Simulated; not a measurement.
```yaml
crystal:
  periodic: [false, false, false]
  atoms:
    - {symbol: Si, position_ang: [0.788290, 1.524200, -0.429189]}
    - {symbol: Si, position_ang: [0.580323, -1.486626, -0.762532]}
    - {symbol: Si, position_ang: [-0.787249, -0.120543, 1.579680]}
    - {symbol: Se, position_ang: [1.600814, -0.228938, 1.067890]}
    - {symbol: Se, position_ang: [-1.496841, -1.905559, 0.237867]}
    - {symbol: Se, position_ang: [-1.227576, 1.993275, 0.669212]}
    - {symbol: Se, position_ang: [0.542241, 0.224200, -2.362917]}
basis:
  gaussian: {orbitals: def2-TZVP, initial_orbitals: start.molden}
total_charge: 1
magnetization: {spin_polarized: true, initial_magnetization: 3}
hamiltonian: {xc: {name: wB97M-V}}
scf: {omitted_lower_state_checks: [starts]}
output: {orbitals: {seedname: orbitals}}
```

The file start.molden holds the orbitals of an earlier run on this structure, at another level or in another basis.

```sh
$ dft run in.yaml --threads 4 --pin off --events-out ev --progress --plain --max-ram 6963MiB
```

(1) Does this run fit into the memory that it is given?

Answers

(1) No. It has 303 basis functions, and the program plans for 8 GiB where 7 GiB are given.

Timing: the wB97M-V/def2-TZVP single point behind this (7 atoms in its input) lasted 1.5 s of wall time on 4 threads of AMD EPYC 9B45. The host was shared with other jobs. The program was a development build.
